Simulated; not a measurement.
Ga V, configuration [Ne] 3s2 3p5 3d10 (not the ground configuration).

All-electron calculation, Dirac Kohn-Sham, PBEsol, spin-unpolarised, spherical densities, point nucleus; open shells fill j = l - 1/2 first. Program: a radial shooting solver on a logarithmic mesh with Libxc functionals.

Energy parts (eV):
| part | energy |
|---|---|
| total | -52657.897 |
| kinetic | 53703.309 |
| electron-nucleus | -125534.084 |
| Hartree | 21139.319 |
| exchange-correlation | -1966.441 |

Orbitals (lengths in bohr, moments of r in powers of bohr; r(90%) holds 90 % of the orbital's charge):
| orbital | occ. | eigenvalue (eV) | <1/r> | <r^4> | <r^2> | r(90%) |
|---|---|---|---|---|---|---|
| 1s1/2 | 2 | -10283.48 | 31.29 | 0.00002603 | 0.003181 | 0.0869 |
| 2s1/2 | 2 | -1321.630 | 6.883 | 0.005437 | 0.05595 | 0.337 |
| 2p1/2 | 2 | -1177.772 | 6.846 | 0.003840 | 0.04354 | 0.308 |
| 2p3/2 | 4 | -1150.094 | 6.671 | 0.004083 | 0.04505 | 0.313 |
| 3s1/2 | 2 | -206.5426 | 2.208 | 0.3739 | 0.4826 | 0.967 |
| 3p1/2 | 2 | -159.7154 | 2.085 | 0.4588 | 0.5168 | 1.02 |
| 3p3/2 | 3 | -156.0014 | 2.043 | 0.4868 | 0.5324 | 1.03 |
| 3d3/2 | 4 | -76.6872 | 1.745 | 1.044 | 0.6850 | 1.24 |
| 3d5/2 | 6 | -76.1763 | 1.734 | 1.067 | 0.6926 | 1.24 |

The highest occupied level is 3d5/2 at -76.176 eV. The density falls to 0.001 e/bohr^3 at r = 2.39 bohr.

Run time: the calculation behind this took 0.12 s of wall time on one thread (processor not recorded).
